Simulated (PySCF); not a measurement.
Record of a relaxation.

Species: MoO2(CH2SiH3)2, C2H10MoO2Si2 (singlet state).
Bonds: Mo1–O2, Mo1–O3, Mo1–C4, Mo1–C11, C4–Si5, C11–Si12. Hydrogens: H6, H7 on C4; H8, H9, H10 on Si5; H13, H14 on C11; H15, H16, H17 on Si12.

Computed by this run: PySCF 2.14.0, PBE0-D3(BJ)/def2-SVP geometry optimisation, gas phase, def2 core potentials past Kr; density fitting, grid level 1; the optimiser is geomeTRIC in internal coordinates, started from a GFN2-xTB structure with every atom displaced at random (about 0.03 Å). 4 of its 11 geometries are shown. The frame can shift and turn from step to step; on so coarse a grid that alone can change the energy by a few meV, and forces under 0.02 eV/Å are noise.

Step 0: E = -23918.4309 eV, largest atomic force 13.339 eV/Å
```
atom  x, y, z in Å  |  force x, y, z in eV/Å
Mo1     0.417   -0.080    0.230  -13.170   0.207  -2.105
O2     -0.026   -0.008    1.808    1.066   0.307   5.489
O3      1.722   -0.016   -0.613   11.182   0.320  -4.112
C4     -0.534    1.685   -0.545   -2.350  -0.912   0.553
Si5     0.368    3.123    0.149   -0.108   0.904   0.836
H6     -0.632    1.793   -1.637    0.569  -0.290  -0.119
H7     -1.645    1.795   -0.193    1.748  -0.426  -0.106
H8      0.429    3.151    1.638   -0.054  -0.245   0.092
H9      1.731    3.188   -0.322    0.955  -0.026  -0.410
H10    -0.301    4.379   -0.212   -0.299   0.472  -0.285
C11    -0.681   -1.691   -0.488   -0.717  -0.062  -0.014
Si12    0.251   -3.137    0.381   -1.456  -0.004  -0.133
H13    -1.805   -1.714   -0.273    1.368   0.070   0.379
H14    -0.617   -1.836   -1.578    0.431   0.050  -0.087
H15     1.672   -3.174    0.102    0.892   0.266  -0.039
H16    -0.073   -3.104    1.822    0.158  -0.005   0.249
H17    -0.304   -4.355   -0.208   -0.214  -0.627  -0.188
```

Step 3: E = -23920.7068 eV, largest atomic force 1.122 eV/Å
```
atom  x, y, z in Å  |  force x, y, z in eV/Å
Mo1     0.322   -0.030    0.207   -0.413   0.250  -0.971
O2      0.297   -0.042    1.861   -0.124   0.016   1.115
O3      1.908   -0.070   -0.302    0.359  -0.030  -0.255
C4     -0.543    1.768   -0.465    0.258   0.017   0.281
Si5     0.316    3.373    0.101   -0.172  -0.301  -0.171
H6     -0.541    1.744   -1.570   -0.076  -0.038  -0.009
H7     -1.580    1.779   -0.079   -0.007  -0.013  -0.104
H8      0.350    3.409    1.590    0.023   0.055   0.036
H9      1.702    3.414   -0.450    0.005   0.026   0.025
H10    -0.458    4.545   -0.416    0.038   0.029   0.037
C11    -0.640   -1.767   -0.464    0.220  -0.113   0.147
Si12    0.111   -3.330    0.296    0.051  -0.016  -0.022
H13    -1.709   -1.739   -0.189   -0.027   0.112  -0.096
H14    -0.512   -1.824   -1.560   -0.113   0.054  -0.036
H15     1.587   -3.318    0.076   -0.005  -0.056   0.010
H16    -0.172   -3.353    1.760   -0.011  -0.020   0.008
H17    -0.465   -4.559   -0.337   -0.006   0.027   0.004
```

Step 7: E = -23920.7475 eV, largest atomic force 0.097 eV/Å
```
atom  x, y, z in Å  |  force x, y, z in eV/Å
Mo1     0.373   -0.011    0.265    0.050  -0.002   0.034
O2      0.344   -0.014    1.940   -0.002   0.003  -0.039
O3      1.952   -0.045   -0.287   -0.037   0.029   0.020
C4     -0.529    1.741   -0.424   -0.041  -0.076  -0.045
Si5     0.275    3.379    0.055    0.035   0.051   0.017
H6     -0.539    1.658   -1.529    0.010   0.006   0.005
H7     -1.573    1.721   -0.059    0.008   0.011   0.019
H8      0.318    3.512    1.540   -0.003  -0.006  -0.002
H9      1.663    3.434   -0.490   -0.003  -0.004  -0.002
H10    -0.510    4.523   -0.507   -0.005  -0.008  -0.006
C11    -0.576   -1.741   -0.418   -0.009   0.060  -0.020
Si12    0.090   -3.368    0.274   -0.013  -0.020  -0.003
H13    -1.647   -1.635   -0.159    0.003  -0.033   0.022
H14    -0.475   -1.736   -1.520    0.018  -0.015   0.007
H15     1.565   -3.442    0.064    0.000  -0.003  -0.004
H16    -0.210   -3.447    1.733    0.000   0.001   0.000
H17    -0.551   -4.529   -0.419   -0.010   0.006  -0.002
```

Step 10: E = -23920.7499 eV, largest atomic force under 0.02 eV/Å
```
atom  x, y, z in Å  |  force x, y, z in eV/Å
Mo1     0.389   -0.001    0.294   -0.015   0.000   0.001
O2      0.351    0.007    1.967   -0.004   0.001   0.003
O3      1.970   -0.008   -0.252    0.010  -0.004   0.003
C4     -0.532    1.730   -0.418    0.008   0.013  -0.004
Si5     0.268    3.384    0.025   -0.002  -0.011  -0.004
H6     -0.543    1.630   -1.521   -0.009  -0.004   0.000
H7     -1.574    1.717   -0.045    0.001   0.002   0.003
H8      0.315    3.546    1.507    0.000   0.001   0.000
H9      1.653    3.432   -0.527    0.001   0.001   0.000
H10    -0.527    4.508   -0.561    0.001   0.002   0.001
C11    -0.551   -1.731   -0.396    0.006  -0.014   0.004
Si12    0.080   -3.382    0.272    0.010   0.003  -0.003
H13    -1.622   -1.630   -0.136   -0.002   0.007  -0.005
H14    -0.445   -1.722   -1.497   -0.003   0.003  -0.002
H15     1.554   -3.488    0.064   -0.001  -0.002  -0.002
H16    -0.227   -3.480    1.729    0.003   0.001   0.001
H17    -0.588   -4.513   -0.445   -0.005   0.001   0.004
```

Q: Summarise the path.

A: The energy falls by 223.75 kJ/mol from step 0 to step 10; nine tenths of that is first reached at step 2. It falls at every step. The largest force goes from 13.339 to under 0.02 eV/Å. Among the bonds Mo1–O3 changes most, from 1.555 to 1.672 Å; the atoms move by 0.319 Å rms after alignment.

Q: Follow the three bonds and two angles with the largest change from start to end.

A: 
```csv
step,E above end (kJ/mol),largest force (eV/Å),Mo1–O3 (Å),Mo1–C4 (Å),C4–H7 (Å),O2–Mo1–O3 (°),Mo1–C11–Si12 (°)
0,223.75,13.339,1.555,2.150,1.170,138.2,99.8
1,55.61,3.376,1.745,2.080,1.108,121.1,103.2
2,17.41,1.854,1.714,2.053,1.102,115.6,106.6
3,4.16,1.122,1.666,2.106,1.107,108.7,111.9
4,1.59,0.235,1.671,2.083,1.106,110.0,112.1
5,0.95,0.150,1.672,2.085,1.106,110.2,113.1
6,0.43,0.128,1.673,2.086,1.107,110.3,114.9
7,0.23,0.097,1.673,2.088,1.107,110.3,115.7
8,0.04,0.045,1.672,2.086,1.107,110.2,116.8
9,0.01,0.026,1.672,2.086,1.106,110.3,117.1
10,0.00,under 0.02,1.672,2.086,1.106,110.3,117.2
```

What follows is the cost of the whole optimisation. Time: 3.7 min of wall time; peak memory 0.73 GiB. Hardware: one thread, Arm Neoverse V1 (aarch64), no GPU, shared host.
